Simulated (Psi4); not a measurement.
The Psi4 input:
```
memory 2 GB

molecule {
0 3
  C     0.35092478   -1.44730662    0.17002423
  C    -0.95647938   -1.13310453    0.21903019
  C    -1.19845781    0.28467556    0.04537170
  S     0.28246175    1.20363624   -0.18147496
  C     1.19697211   -0.29100648   -0.04441717
  H     0.77466952   -2.42903399    0.27239484
  H    -1.77115108   -1.81720929    0.36782085
  H    -2.14437716    0.78394528    0.04428006
  H     2.26371244   -0.27542949   -0.12095013
}

set basis sto-3g
set reference uks

energy('blyp')
print_variables()
```

**Question.** What does this run give for the <S^2>, nuclear repulsion energy, number of basis functions, total energy, dipole moment?

**Answer.** 
```json
{
 "<S^2>": "2.004",
 "nuclear_repulsion_energy": "198.8076 Eh",
 "number_of_basis_functions": "33",
 "total_energy": "-546.4547 Eh",
 "dipole_moment": "0.01 D"
}
```

These values belong to triplet thiophene, an excited state: the molecule's ground state is a singlet. The SCF solution isn't shown to be the lowest triplet.
